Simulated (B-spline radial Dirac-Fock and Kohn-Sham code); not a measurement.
**Electron momentum distribution of Fr²³⁺: Compton profiles**

System: francium as Fr²³⁺, [Kr] 4d10 4f14 5s2 5p2.

Level of theory: the impulse approximation on Dirac-Fock densities; a B-spline atomic structure program. pz is in atomic units of momentum; subshell profiles are per electron, for a selection of subshells; open shells are spread over both j values by their weights.

```tsv
pz	J total	J 1s1/2	J 4f7/2	J 5s1/2	J 5p3/2
1.4	3.414	0.00809	0.0516	0.128	0.147
1.6	3.341	0.00809	0.0516	0.107	0.138
1.8	3.266	0.00809	0.0516	0.0885	0.128
2	3.191	0.00808	0.0516	0.0723	0.116
2.5	3.010	0.00808	0.0516	0.0443	0.0827
3	2.850	0.00807	0.0514	0.0323	0.0527
4	2.572	0.00805	0.0504	0.0293	0.0208
5	2.286	0.00803	0.0479	0.0244	0.0161
7	1.662	0.00797	0.0377	0.00728	0.0112
10	0.9879	0.00784	0.0199	0.00376	0.00217
15	0.4906	0.00755	0.00507	0.00113	0.00140
20	0.2772	0.00716	0.00121	0.000359	0.000450
30	0.1099	0.00619	8.29e-05	0.000209	0.000109
40	0.05231	0.00514	8.20e-06	4.36e-05	8.69e-05
60	0.01706	0.00325	< 1e-6	1.09e-05	2.20e-05
100	0.003882	0.00117	< 1e-6	5.54e-06	1.41e-06
```

Problem. What is the peak value J(0), and which subshell contributes most to it?

Solution. J(0) = 3.705. The 5s1/2 subshell gives the largest part, 13 %.

Mean momentum ⟨p⟩ by subshell (a.u.): 1s1/2 100, 2s1/2 35.7, 2p1/2 46.6, 2p3/2 38.7, 3s1/2 17.9, 3p1/2 21.3, 3p3/2 18.9, 3d3/2 22.8, 3d5/2 22.0, 4s1/2 9.51, 4p1/2 10.7, 4p3/2 9.73, 4d3/2 10.9, 4d5/2 10.6, 4f5/2 11.6, 4f7/2 11.4, 5s1/2 5.18, 5p1/2 5.64, 5p3/2 5.28.

Values without a named source are computed, but for edge energies of neutral atoms, which are taken from tables.
